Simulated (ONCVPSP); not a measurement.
Scattering properties, ONCV potential for plutonium

Pu (Z = 94), optimised norm-conserving Vanderbilt (ONCV), made with ONCVPSP 4.0.1 (LDA (Perdew-Wang 92), fully relativistic). Core [Xe] 4f14, reference 5d10 5f6 6s2 6p6 7s2. Waves: 6s+7s: rc 2.25 bohr, ncon 3, nbas 7, qcut 5.2 1/bohr, 2 projectors; 6p: rc 2.10 bohr, ncon 4, nbas 7, qcut 5.3 1/bohr, 3 projectors, debl 0.6 Ha; 5d: rc 1.40 bohr, ncon 5, nbas 9, qcut 9.4 1/bohr, 1 projector; 5f: rc 1.85 bohr, ncon 5, nbas 9, qcut 9.3 1/bohr, 1 projector. Local part: polynomial inside 0.90 bohr (lpopt 4, dvloc0 0 Ha). Core correction: Teter function, parameters optimised by the program.

Open shells are filled in proportion to 2j + 1.

In the p channel the program set the typed energies aside and used -0.742, 0.250, 0.850 Ha (j = l + 1/2; the other j can differ).

The phase is arctan(r·R′/R) of the radial function R(r), unwrapped; energies in Ha, scanned from -5 to 5 Ha. A pole is an energy at which the radial function vanishes at the test radius. The pseudo phase is shifted by a multiple of π to meet the all-electron one at the reference energy, and phase errors are pseudo minus all-electron; the curves can meet again beyond the range given. Levels narrower than the energy grid can be missing from the lists of poles. Where the grid stepped over a known ghost or core level, its pole and its step of π were put in at the level’s energy.

| channel | radius (bohr) | reference energy (Ha) | poles, all-electron | poles, pseudo | unbroken range about the reference energy with phases within 0.05 rad | phase error 1 Ha above the reference energy (rad) |
| --- | --- | --- | --- | --- | --- | --- |
| s | 2.28 | -0.15 | -1.55, 3.82 | -1.55, 3.48 | below 4.0 | -0.006 |
| p3/2 | 2.14 | -0.74 | 0.27 | -1.28, 0.27 | above -1.3 | +0.000 |
| p1/2 | 2.14 | -1.11 | -0.49 | -0.49 | the whole range | +0.000 |
| d5/2 | 1.42 | -3.74 | -3.17 | -3.17 | below 1.2 | -0.000 |
| d3/2 | 1.42 | -4.09 | -3.61 | -3.61 | the whole range | +0.000 |
| f7/2 | 1.87 | -0.06 | 0.46 | 0.46 | below 1.7 | +0.010 |
| f5/2 | 1.87 | -0.10 | 0.39 | 0.39 | below 1.6 | +0.011 |

Note: ghosts flagged at negative energy: s at -249.0 eV, p3/2 at -34.8 eV, f5/2 at -1199.8 eV; GHOST(+) flagged for p1/2 at 72.7 eV. A true bound ghost makes a file unfit for plane-wave use.

Phases in the p3/2 channel:

| E (Ha) | all-electron | pseudo |
| --- | --- | --- |
| -4.96 | 1.370 | 4.512 |
| -4.72 | 1.362 | 4.503 |
| -4.48 | 1.353 | 4.494 |
| -4.24 | 1.343 | 4.484 |
| -4.00 | 1.331 | 4.472 |
| -3.76 | 1.317 | 4.458 |
| -3.52 | 1.300 | 4.442 |
| -3.28 | 1.280 | 4.422 |
| -3.04 | 1.256 | 4.397 |
| -2.80 | 1.225 | 4.366 |
| -2.56 | 1.183 | 4.325 |
| -2.32 | 1.126 | 4.267 |
| -2.08 | 1.040 | 4.181 |
| -1.84 | 0.898 | 4.040 |
| -1.60 | 0.636 | 3.778 |
| -1.36 | 0.121 | 3.263 |
| -1.12 | -0.573 | -0.573 |
| -0.88 | -1.027 | -1.027 |
| -0.64 | -1.258 | -1.258 |
| -0.40 | -1.388 | -1.388 |
| -0.16 | -1.472 | -1.472 |
| 0.08 | -1.532 | -1.532 |
| 0.32 | -1.580 | -1.580 |
| 0.56 | -1.621 | -1.621 |
| 0.80 | -1.660 | -1.660 |
| 1.04 | -1.698 | -1.698 |
| 1.28 | -1.739 | -1.739 |
| 1.52 | -1.787 | -1.787 |
| 1.76 | -1.846 | -1.846 |
| 2.00 | -1.926 | -1.926 |
| 2.24 | -2.046 | -2.046 |
| 2.48 | -2.245 | -2.245 |
| 2.72 | -2.615 | -2.615 |
| 2.96 | -3.222 | -3.224 |
| 3.20 | -3.787 | -3.788 |
| 3.44 | -4.109 | -4.110 |
| 3.68 | -4.284 | -4.285 |
| 3.92 | -4.389 | -4.390 |
| 4.16 | -4.458 | -4.460 |
| 4.40 | -4.508 | -4.509 |
| 4.64 | -4.546 | -4.547 |
| 4.88 | -4.575 | -4.577 |

The phases are scanned on a grid, which can step over a narrow ghost, so a range of agreement may be shorter than given.

Timing: the ONCVPSP run behind this took 7.8 s of wall time on one thread (processor not recorded).
